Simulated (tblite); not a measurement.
C6H11FSi.
Geometry (GFN2-xTB, Å), atoms numbered from 1 in this order:
```
atom  x, y, z in Å
C1    -3.0768   -0.2776   -0.1014
C2    -1.7998   -0.6111   -0.1630
F3    -1.4811   -1.9111   -0.4123
C4    -0.6116    0.2467    0.0376
C5     0.3454    0.2158   -1.1649
C6     1.6942    0.7601   -0.7088
C7     2.1195   -0.0181    0.5394
Si8    0.5046   -0.3057    1.5088
H9    -3.8544   -1.0060   -0.2439
H10   -3.3716    0.7358    0.0926
H11   -0.9603    1.2699    0.1934
H12    0.4685   -0.8168   -1.4981
H13   -0.0573    0.7940   -1.9995
H14    2.4373    0.6761   -1.5041
H15    1.5873    1.8188   -0.4615
H16    2.8852    0.5198    1.0946
H17    2.5574   -0.9714    0.2414
H18    0.3163    0.5896    2.6542
H19    0.2873   -1.6996    1.8880
```

All values are computed: GFN2-xTB (tblite) harmonic vibrations without scaling, gas phase. The method is semi-empirical: single wavenumbers can be off by several per cent or more. Modes of hydrogen on silicon can be 10 to 20 % off. One conformer, not necessarily the lowest.

Harmonic wavenumbers (cm⁻¹): 57.3, 69.4, 149.5, 191.0, 266.1, 310.6, 417.7, 439.3, 498.1, 515.2, 540.2, 578.6, 655.8, 684.9, 712.8, 721.8, 775.3, 787.3, 852.3, 875.6, 903.5, 934.7, 962.9, 980.7, 1035.3, 1085.8, 1105.2, 1156.0, 1180.6, 1229.9, 1237.3, 1265.8, 1274.5, 1326.1, 1338.4, 1387.6, 1478.4, 1492.5, 1503.6, 1717.6, 2249.2, 2296.8, 2959.4, 2962.3, 2970.3, 2983.1, 2984.4, 2989.6, 3013.8, 3131.6, 3170.6.

A = 2978, B = 1180, C = 1050 MHz; mass 130.061 u (most abundant isotopes); point group C1, symmetry number 1.

Q: Zero-point energy?

A: Half the sum of the wavenumbers: 33203 cm⁻¹ = 94.93 kcal/mol.

Q: What is S at 298.15 K and 1 bar for an ideal gas of classical rigid rotors and harmonic oscillators?

A: Translation 40.53, rotation 28.86, vibration 23.70: S = 93.1 cal/(mol K).

Q: And Cp and H(298.15 K) − H(0)?

A: Cp = 36.87 cal/(mol K), of which vibrations give 28.92 (their classical limit is 51 R = 101.3); H(298.15 K) − H(0) = 6.28 kcal/mol without the zero-point energy, 3.91 from vibrations.

Q: What must be added to the electronic energy to get the Gibbs energy at 298.15 K and 1 bar?

A: ZPE + [H(298.15 K) − H(0)] − T·S = 94.93 + 6.28 − 27.75 = 73.46 kcal/mol.

Q: How do the functions run with temperature in this model?

A: 
```json
{"T (K)": "100", "S (cal/(mol K))": "67.0", "Cp (cal/(mol K))": "15.9", "H − H(0) (kcal/mol)": "1.17", "G − H(0) (kcal/mol)": "-5.53", "ln q(vib)": "1.27"}
{"T (K)": "200", "S (cal/(mol K))": "80.8", "Cp (cal/(mol K))": "25.6", "H − H(0) (kcal/mol)": "3.22", "G − H(0) (kcal/mol)": "-12.94", "ln q(vib)": "3.23"}
{"T (K)": "300", "S (cal/(mol K))": "93.3", "Cp (cal/(mol K))": "37.1", "H − H(0) (kcal/mol)": "6.35", "G − H(0) (kcal/mol)": "-21.64", "ln q(vib)": "5.37"}
{"T (K)": "500", "S (cal/(mol K))": "117.1", "Cp (cal/(mol K))": "56.7", "H − H(0) (kcal/mol)": "15.84", "G − H(0) (kcal/mol)": "-42.72", "ln q(vib)": "10.02"}
{"T (K)": "800", "S (cal/(mol K))": "148.1", "Cp (cal/(mol K))": "74.9", "H − H(0) (kcal/mol)": "35.83", "G − H(0) (kcal/mol)": "-82.66", "ln q(vib)": "17.13"}
{"T (K)": "1000", "S (cal/(mol K))": "165.7", "Cp (cal/(mol K))": "82.6", "H − H(0) (kcal/mol)": "51.62", "G − H(0) (kcal/mol)": "-114.08", "ln q(vib)": "21.65"}
```

q(vib) and H(0) count from the zero-point level.

Q: Blend soft modes into free rotors: weight 1/[1 + (100 cm⁻¹/ν̃)⁴] for the oscillator and the rest for a rotor with moment μB/(μ + B), μ = h/(8π²ν), B = 10⁻⁴⁴ kg m². What vibrational entropy results?

A: 21.88 cal/(mol K) in place of 23.70, which changes −T·S at 298.15 K by +0.54 kcal/mol.

Hindered rotation and anharmonicity are outside this model. Other conformers, if any are populated, would add a mixing term that is left out. The structure is chiral; the term R ln 2 for an equal mix with its mirror image is left out.

Time: 1.2 s wall. Hardware: one thread, Arm Neoverse N1 (aarch64), no GPU, shared host. This covers the Hessian and the dipole derivatives.
